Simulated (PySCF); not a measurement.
A PySCF script (with the pyscf-properties extension) for the NMR shieldings of `FC(F)C[C@H]1C[SiH2]C=C1[SiH3]`, C₆H₁₂F₂Si₂, on a GFN2-xTB geometry:

```python
import basis_set_exchange as bse
import numpy as np
from pyscf import gto, dft
from pyscf.prop import nmr

atoms = """
F    -1.401102   -3.117383   -1.446780
C    -1.057104   -2.402467   -0.344353
F    -2.169896   -2.358949    0.431316
C    -0.611568   -1.003461   -0.728354
C    -0.079651   -0.216258    0.478212
C     1.344300   -0.661411    0.851127
Si    2.523585    0.561329   -0.015612
C     1.112045    1.784712   -0.189579
C    -0.075094    1.253735    0.118885
Si   -1.706052    2.204598    0.105638
H    -0.299768   -2.985651    0.201413
H     0.162904   -1.083393   -1.492883
H    -1.475381   -0.494455   -1.161437
H    -0.771439   -0.383016    1.312326
H     1.469574   -0.590180    1.931537
H     1.513804   -1.703069    0.588759
H     3.040358    0.064154   -1.296192
H     3.627675    0.998308    0.840173
H     1.198490    2.818184   -0.487056
H    -1.410533    3.636672    0.071814
H    -2.458526    1.855452    1.312257
H    -2.487031    1.841936   -1.082060
"""
names = dict.fromkeys(["F", "C", "Si", "H"], "pcSseg-1")
basis = {el: gto.basis.parse(bse.get_basis(n, elements=[el], fmt="nwchem")) for el, n in names.items()}
mol = gto.M(atom=atoms, basis=basis, charge=0, verbose=0)
mf = dft.RKS(mol, xc="PBE0")
mf.grids.level = 2
mf.grids.alignment = dft.numint.BLKSIZE   # the property module wants whole blocks of grid points
mf.conv_tol = 1e-9
mf.kernel()

calc = nmr.RKS(mf)   # GIAO
C = mf.mo_coeff
Co = C[:, mf.mo_occ > 0]
resp = mf.gen_response(singlet=True, hermi=2)
def vind(x):   # induced exchange potential for any number of trial vectors
    d = np.einsum("pi,xij,qj->xpq", C, 2 * x.reshape(-1, C.shape[1], Co.shape[1]), Co, optimize=True)
    return np.einsum("xpq,pi,qj->xij", resp(d - d.transpose(0, 2, 1)), C, Co, optimize=True).ravel()
mo1, _ = nmr.rhf.solve_mo1(calc, with_cphf=vind)
sigma = calc.kernel(mo1)
for i, s in enumerate(sigma):   # ppm
    print("%2d %-2s %9.2f" % (i, mol.atom_pure_symbol(i), np.trace(s) / 3))
```

Problem. What are the results?

Solution. 
```
 0 F     306.12
 1 C      63.39
 2 F     311.46
 3 C     141.68
 4 C     137.25
 5 C     171.92
 6 Si    382.54
 7 C      38.21
 8 C       9.21
 9 Si    424.95
10 H      25.49
11 H      30.47
12 H      29.63
13 H      28.53
14 H      30.52
15 H      30.96
16 H      26.96
17 H      27.11
18 H      24.92
19 H      27.53
20 H      27.52
21 H      27.23
```

These numbers come from an equivalent density-fitted implementation of the same equations, which agrees with the script to about 0.01 ppm for H and up to a few tenths of a ppm for heavy atoms, so last digits may differ.

Problem. Turn these shieldings into chemical shifts. δ = σ(ref) − σ, references computed at the same level: ¹⁹F (170.95 ppm) vs CFCl3; ¹³C (186.93 ppm), ²⁹Si (349.16 ppm), ¹H (31.72 ppm) vs TMS.

Solution. Averaging equivalent atoms: F 0: -135.2; F 2: -140.5; C 8: 177.7; C 7: 148.7; C 1: 123.5; C 4: 49.7; C 3: 45.2; C 5: 15.0; Si 6: -33.4; Si 9: -75.8; H 18: 6.80; H 10: 6.22; H 16: 4.76; H 17: 4.61; H 19/20/21: 4.29; H 13: 3.19; H 12: 2.09; H 11: 1.25; H 14: 1.20; H 15: 0.75 ppm. Unscaled 19F shifts against computed CFCl3 carry errors that often reach 10 to 50 ppm.

Size and cost of the density-fitted run: 244 basis functions, 2.9 min wall time on 1 thread of an Intel Xeon, shared host; peak memory 1.1 GiB.
